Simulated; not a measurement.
One start relaxed at several levels (unnamed code in def2-TZVP; the program runs unrestricted): silacyclobutane, multiplicity 3.

```xyz
12

C      0.7443     0.2644     0.7772
C      0.8014    -0.7949    -0.3068
Si    -0.9915    -0.4605    -0.8562
C     -0.5571     1.0070     0.3359
H      1.6149     0.9343     0.7949
H      0.5920    -0.1611     1.7654
H      1.5747    -0.5852    -1.0351
H      1.0396    -1.7992     0.1043
H     -1.9862    -1.3930    -0.3198
H     -1.2261    -0.1508    -2.2363
H     -0.3455     1.9358    -0.1840
H     -1.2604     1.2031     1.1607
```
Charge 0, spin multiplicity 3.

Bonds are judged by distance (1.2 times the sum of covalent radii, 1.32 for bridging hydrogen, 1.5 where pieces are held stiffly; atoms across a flat four-ring of two O, N, S or halogen bridges, and doubly bridged s-block atoms, are not joined).

The multiplicity alone is fixed; the levels may sit in different spatial states.

```csv
level,first stationary point,lowering from it (kcal/mol),final structure,point group,C–C bonds (Å),C–Si bonds (Å),C–H bonds (Å),lowest mode (cm⁻¹),"rough cost (core-s, shared machine)"
PBE,minimum,0.0,[CH2]CC[SiH2],C1,1.483 to 1.546,1.898,1.090 to 1.114,95,400
r2SCAN,minimum,0.0,[CH2]CC[SiH2],C1,1.482 to 1.541,1.886,1.083 to 1.106,99,600
B3LYP (VWN5),minimum,0.0,[CH2]CC[SiH2],C1,1.484 to 1.546,1.894,1.082 to 1.105,96,500
PBE0,minimum,0.0,[CH2]CC[SiH2],C1,…,…,1.082 to 1.105,98,500
```

Estimate the withheld PBE0 entries.


- PBE0, C–C bonds (Å): 1.479 to 1.535
- PBE0, C–Si bonds (Å): 1.885

At the end point <S²> = 2.01.
PBE: At this level the state lies 62.0 kcal/mol above the end found at multiplicity 1.
r2SCAN: At this level the state lies 57.3 kcal/mol above the end found at multiplicity 1.
B3LYP (VWN5): At this level the state lies 59.7 kcal/mol above the end found at multiplicity 1.
PBE0: At this level the state lies 61.6 kcal/mol above the end found at multiplicity 1.
